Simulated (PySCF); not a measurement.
Delta-SCF ions had no search for a lower state. Excitations are Tamm–Dancoff values on a coarser integration grid. The basis has no diffuse functions, so Rydberg states are missing or too high.

# C$_{4}$H$_{12}$BrInN$_{2}$, SMILES `C[N](C)[In]([N](C)C)[Br]` (C–N–In–Br torsion 174°, Br–In–N–C torsion -11°) (charge 0, multiplicity 1)

All values below come from M06-2X/def2-TZVP // B3LYP-D3(BJ)/def2-SVP (PySCF 2.14.0).

```yaml
HOMO: -7.31 eV
dipole_moment: 0.611 e·Å
HOMO–LUMO gap: 6.52 eV
LUMO: -0.79 eV
S1 excitation (TDA): 3.57 eV
S1 oscillator strength: 0.020
brightest of the four lowest singlets (TDA): 4.71 eV
T1 excitation (TDA): 3.11 eV
S1–T1 gap (TDA): 0.46 eV
vertical ionisation energy (Delta-SCF): 7.92 eV
total_energy: -3033.4267 Ha
cost: about 90 core-minutes (a rough figure)
```

```xyz
20

C     -1.8737    -1.3134    -0.8097
N     -1.8404    -0.1073    -0.0135
C     -3.1181     0.5636     0.0875
In    -0.1165     0.8435     0.4948
Br    -0.4267     3.0407     1.6780
N      1.7962     0.1555     0.4554
C      2.8998     0.9990     0.8594
C      2.1981    -1.0269    -0.2725
H     -2.5927    -2.0464    -0.3893
H     -0.8898    -1.8066    -0.8375
H     -2.1840    -1.1301    -1.8611
H     -3.8728    -0.0929     0.5673
H     -3.0387     1.4768     0.6964
H     -3.5279     0.8541    -0.9035
H      3.5910     0.4514     1.5326
H      3.5042     1.3537    -0.0028
H      2.5417     1.8861     1.4032
H      2.8804    -1.6552     0.3365
H      1.3320    -1.6535    -0.5356
H      2.7379    -0.7923    -1.2153
```
